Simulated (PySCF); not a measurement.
C₇H₁₀N (doublet state).
Numbering: `[H]/[C:1]=[CH:2]\[N:3]=[C:4]1/[CH2:5][CH2:6][C@@H:7]1[CH3:8]` (hydrogens: H9 on C1; H10 on C2; H11, H12 on C5; H13, H14 on C6; H15 on C7; H16, H17, H18 on C8)

Structure used (GFN2-xTB), in Å, numbered top down from 1:
```
atom  x, y, z in Å
C1     3.756    0.543   -0.236
C2     2.605   -0.053   -0.226
N3     1.368    0.592   -0.014
C4     0.300   -0.067   -0.042
C5    -0.125   -1.501   -0.273
C6    -1.590   -1.041   -0.149
C7    -1.121    0.402    0.143
C8    -1.580    1.487   -0.818
H9     4.152    1.524   -0.120
H10    2.551   -1.132   -0.387
H11    0.156   -1.909   -1.244
H12    0.208   -2.189    0.504
H13   -2.156   -1.132   -1.073
H14   -2.148   -1.511    0.657
H15   -1.311    0.722    1.170
H16   -2.642    1.684   -0.686
H17   -1.407    1.183   -1.848
H18   -1.024    2.402   -0.632
```

The hyperfine couplings belong to this conformer and change with its torsions.

Computed with UKS B3LYP, pcH-1 on C H N, non-relativistic, mean-field spin-orbit, GIAO (PySCF). One conformer (not necessarily the lowest) at the GFN2-xTB geometry, without solvent, vibrations or thermal averaging. A GFN2-xTB geometry isn't a minimum of the functional, and hyperfine couplings can be far from their values at a DFT geometry. Stability of the SCF solution: not tested.

Mulliken spin populations: C1 +1.092, C2 -0.165, N3 +0.068, C4 -0.042, C5 +0.005, C6 +0.001, C7 +0.008, C8 -0.002, H9 +0.005, H10 +0.035, H11 -0.002, H12 -0.002, H13 0.000, H14 0.000, H15 -0.002, H16 0.000, H17 0.000, H18 0.000.

Give the computed dipolar 1H tensors of H11, H12, H13, H14, H15, H16, H17, H18.

| atom | position | distance from C1 (Å) | T1 (MHz) | T2 | T3 |
| --- | --- | --- | --- | --- | --- |
| H11 | 5 bonds from C1 | 4.47 | -0.96 | -0.74 | 1.69 |
| H12 | 5 bonds from C1 | 4.54 | -0.91 | -0.71 | 1.62 |
| H13 | 6 bonds from C1 | 6.20 | -0.30 | -0.24 | 0.54 |
| H14 | 6 bonds from C1 | 6.32 | -0.29 | -0.23 | 0.52 |
| H15 | 5 bonds from C1 | 5.26 | -0.62 | -0.39 | 1.01 |
| H16 | 6 bonds from C1 | 6.51 | -0.24 | -0.22 | 0.45 |
| H17 | 6 bonds from C1 | 5.45 | -0.52 | -0.38 | 0.90 |
| H18 | 6 bonds from C1 | 5.14 | -0.69 | -0.50 | 1.19 |

Estimate them with point dipoles: put each population ρk at its nucleus, leave out the nucleus itself and the atom bound to it, and sum T = Σ [ρk/(2S)]·C·(3 n nᵀ − 1)/r³ with C = μ0 gₑ μB g_N μN/(4π h) = 79.06 MHz Å³.

```tsv
atom	T1 (MHz)	T2	T3	T3, computed	difference in T3 (%)
H11	-1.03	-0.64	1.67	1.69	-1
H12	-0.98	-0.61	1.58	1.62	-2
H13	-0.28	-0.24	0.52	0.54	-4
H14	-0.27	-0.23	0.50	0.52	-4
H15	-0.63	-0.37	1.00	1.01	-2
H16	-0.31	-0.27	0.59	0.45	+30
H17	-0.50	-0.41	0.91	0.90	+1
H18	-0.63	-0.59	1.21	1.19	+2
```

If all the spin sat on C1, T∥ = 2C/r³. What distance does the computed T3 of H15 then imply?

r = (2 × 79.06/1.01)^(1/3) = 5.39 Å, against 5.26 Å in the structure.

Time and hardware: the PySCF run behind this (18 atoms in its input) took 2.4 min of wall time on one thread of AMD EPYC, with a peak memory of 0.97 GiB. The host was shared with other jobs, which can slow a run.
